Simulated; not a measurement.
Values are calculated unless marked as measured or tabulated.
All-electron atom: Fm3+ in [Rn] 5f11.

Code: a radial shooting solver on a logarithmic mesh with Libxc functionals. Model: scalar-relativistic Kohn-Sham, BLYP, spin-polarised, spherical densities, finite nucleus; open shells are filled with parallel spins first (spin-orbit coupling, left out, can overturn this in heavy ions); Fermi nuclear charge, rms radius 5.89 fm (estimated from 0.836 A^(1/3) + 0.57 fm).

Energy parts (hartree):
part                       energy
total                 -34692.4579
kinetic                42388.2683
electron-nucleus      -89183.2054
Hartree                12653.2756
exchange-correlation    -550.7964

Orbitals (lengths in bohr, moments of r in powers of bohr):
| orbital | occ. | eigenvalue (hartree) | <r^4> | <1/r> | <r> |
|---|---|---|---|---|---|
| 1s down | 1 | -5240.487 | 1.239e-07 | 143.7 | 0.01200 |
| 1s up | 1 | -5240.487 | 1.239e-07 | 143.7 | 0.01200 |
| 2s up | 1 | -1013.593 | 0.00001623 | 33.95 | 0.05032 |
| 2s down | 1 | -1013.592 | 0.00001623 | 33.95 | 0.05032 |
| 2p up | 3 | -815.0777 | 0.00001624 | 26.91 | 0.04811 |
| 2p down | 3 | -815.0771 | 0.00001624 | 26.91 | 0.04811 |
| 3s up | 1 | -263.3754 | 0.0005708 | 12.40 | 0.1301 |
| 3s down | 1 | -263.3591 | 0.0005708 | 12.40 | 0.1301 |
| 3p up | 3 | -209.3011 | 0.0007307 | 10.45 | 0.1364 |
| 3p down | 3 | -209.2836 | 0.0007306 | 10.46 | 0.1364 |
| 3d up | 5 | -168.2466 | 0.0005717 | 9.593 | 0.1246 |
| 3d down | 5 | -168.2328 | 0.0005717 | 9.594 | 0.1246 |
| 4s up | 1 | -71.02016 | 0.01106 | 5.436 | 0.2794 |
| 4s down | 1 | -71.00971 | 0.01106 | 5.436 | 0.2794 |
| 4p up | 3 | -53.41629 | 0.01610 | 4.666 | 0.3047 |
| 4p down | 3 | -53.40766 | 0.01610 | 4.666 | 0.3047 |
| 4d up | 5 | -37.77826 | 0.01978 | 4.208 | 0.3149 |
| 4d down | 5 | -37.76856 | 0.01976 | 4.208 | 0.3149 |
| 4f up | 7 | -21.96420 | 0.02009 | 3.869 | 0.3047 |
| 4f down | 7 | -21.94866 | 0.02005 | 3.869 | 0.3046 |
| 5s up | 1 | -17.17730 | 0.1798 | 2.516 | 0.5668 |
| 5s down | 1 | -17.12869 | 0.1791 | 2.520 | 0.5663 |
| 5p up | 3 | -11.53092 | 0.3058 | 2.137 | 0.6431 |
| 5p down | 3 | -11.46942 | 0.3047 | 2.140 | 0.6424 |
| 5d up | 5 | -6.17544 | 0.5854 | 1.796 | 0.7420 |
| 5d down | 5 | -6.10541 | 0.5851 | 1.798 | 0.7415 |
| 6s up | 1 | -3.29984 | 4.168 | 1.076 | 1.236 |
| 6s down | 1 | -3.24262 | 4.253 | 1.070 | 1.241 |
| 6p up | 3 | -1.96275 | 10.71 | 0.8353 | 1.547 |
| 6p down | 3 | -1.92323 | 11.10 | 0.8276 | 1.559 |
| 5f up | 7 | -1.30341 | 3.667 | 1.254 | 1.057 |
| 5f down | 4 | -1.23755 | 3.963 | 1.245 | 1.069 |
| 7s up | 0 | -0.91760 | 126.1 | 0.4298 | 2.928 |
| 7s down | 0 | -0.90896 | 129.7 | 0.4266 | 2.948 |
| 6d up | 0 | -0.87560 | 59.15 | 0.5416 | 2.317 |
| 6d down | 0 | -0.85939 | 62.61 | 0.5327 | 2.351 |

The highest occupied level is 5f down at -33.675 eV. Spin moment in Bohr magnetons: 3. The density falls to 0.001 e/bohr^3 at r = 3.32 bohr. The electron density at the nucleus is 1.369e+07 e/bohr^3 (large components only). Summed over all electrons, <r^2> = 48.25 bohr^2, which gives a Langevin (diamagnetic) susceptibility term of -38.2 x 10^-6 cm^3/mol.

Run time: the calculation behind this took 0.39 s (wall time) on one thread (processor not recorded).
